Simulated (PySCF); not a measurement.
BaF2, singlet, geometry from GFN2-xTB (such geometries of metal compounds can be far from the true shape) (core potentials on Ba).

PySCF was given this input:
```python
from pyscf import gto, scf

mol = gto.Mole()
mol.atom = '''
    Ba    0.18650156    0.20127267    0.18654445
    F    -0.80048008    0.58592680   -1.66796607
    F    -0.35997410   -1.83829010    0.50724504
'''
mol.basis = 'def2-svpd'
mol.ecp = {'Ba': 'def2-svpd'}
mol.verbose = 4
mol.build()

mf = scf.RHF(mol)
mf.kernel()
```

Task: What does this run give for the dipole moment, Mulliken (on the basis functions themselves) charges in atom order, HOMO-LUMO gap, nuclear repulsion energy?

Result: 
```yaml
dipole_moment: 8.60 D
Mulliken (on the basis functions themselves) charges in atom order: Ba1 1.73, F2 -0.87, F3 -0.87
HOMO-LUMO gap: 12.87 eV
nuclear_repulsion_energy: 57.6409 Eh
```
